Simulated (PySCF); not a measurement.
Job for PySCF: R-BP86/6-31G* on CH8BN (SMILES BC.N), a point of a bond scan (R = 2.187 Å).

```python
from pyscf import gto, scf, dft, mp
from pyscf.data.elements import chemcore

mol = gto.M(
    atom='''
    B     0.47150105    0.47186612    0.26880009
    H     0.88695930    0.39080059    1.40556009
    H     1.20451910    1.12622213   -0.44246864
    C    -1.08881361    0.84426994    0.14887803
    H    -1.43752795    2.87028962    0.89520889
    H    -1.74158437    0.18676429    0.73783852
    H    -1.46303696    0.83183889   -0.88315887
    N     0.64445688   -1.08099754   -0.31944053
    H     0.08363472   -1.73594389    0.21942665
    H     1.61403365   -1.37922830   -0.27151201
    H     0.34282354   -1.13570092   -1.28891406
    ''',
    basis='6-31g*',
    cart=True,
    charge=0, spin=0, verbose=3, max_memory=1800)
mf = dft.RKS(mol, xc='b88,p86')
mf.conv_tol = 1e-8
mf.max_cycle = 100
mf.kernel()
if not mf.converged:
    mf = mf.newton().run(mf.mo_coeff, mf.mo_occ)
```

The log:

```
converged SCF energy = -122.379111039541
```

Self-consistency was reached.

Cost: around 9 core-seconds (rough).
